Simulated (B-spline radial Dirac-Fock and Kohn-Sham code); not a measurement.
## Bk: input and output of one calculation

ΔSCF core binding energies without Breit or QED terms, calculated with a radial atomic solver. Keys: rel is the Hamiltonian (dirac, or spin-free x2c and nr, where L3 and M5 stand for the whole 2p and 3d shells), method is hf or an exchange,correlation pair (spin-unpolarised, also for the hole states), nuc the nuclear model, radius_factor scales its radius, rmax is the box in bohr, h the logarithmic mesh step, order the B-spline order, points the quadrature points per cell, c_factor scales the speed of light, and damp, ndamp, maxit and tol steer the iteration. The run stops when the commutator error falls below 10·tol·max(1, Z/10), or the numerical noise floor, and the energy has settled to about 1e-8 Ha; the virial ratio is −V/T.

Input (task.json):

```json
{"items": [{"Z": 97, "q": 0, "cfg": [[1, 0, 2], [2, 0, 2], [2, 1, 6], [3, 0, 2], [3, 1, 6], [3, 2, 10], [4, 0, 2], [4, 1, 6], [4, 2, 10], [4, 3, 14], [5, 0, 2], [5, 1, 6], [5, 2, 10], [5, 3, 9], [6, 0, 2], [6, 1, 6], [7, 0, 2]], "A": 247, "rrms": 5.8153, "do": "settings", "holes": ["K", "L3", "M5"],
  "settings": [{"rel": "dirac", "method": "pbesol", "nuc": "sphere", "radius_factor": 1.0, "rmax": 45.0, "h": 0.3, "order": 8, "points": 10, "c_factor": 1.0, "maxit": 60, "damp": 0.8, "ndamp": 3, "tol": 1e-08}]}]}
```

Command: `python xray2_run.py task.json out`

Ground-state iterations:

```
iter   energy (Ha)        error
   1   -32162.10269693  3.94e+00
   2   -32175.36740895  1.01e+00
   3   -32182.98159026  6.45e-01
   4   -32187.10260047  4.51e-01
   5   -32145.42832558  9.04e-01
   6   -32191.20403322  9.50e-02
   7   -32191.34415872  3.74e-02
   8   -32191.38112282  8.37e-03
   9   -32191.38425720  4.35e-03
  10   -32191.38484421  3.06e-04
  11   -32191.38484700  1.15e-05
  12   -32191.38484701  1.61e-06
  13   -32191.38484701  2.11e-07
```

The ground state converged in 13 iterations, with total energy -32191.38485 Ha, virial ratio 1.79322 and highest orbital energy -2.89 eV. ΔSCF binding energies: K (1s) 132499.2 eV, L3 (2p3/2) 19444.8 eV, M5 (3d5/2) 4108.7 eV.
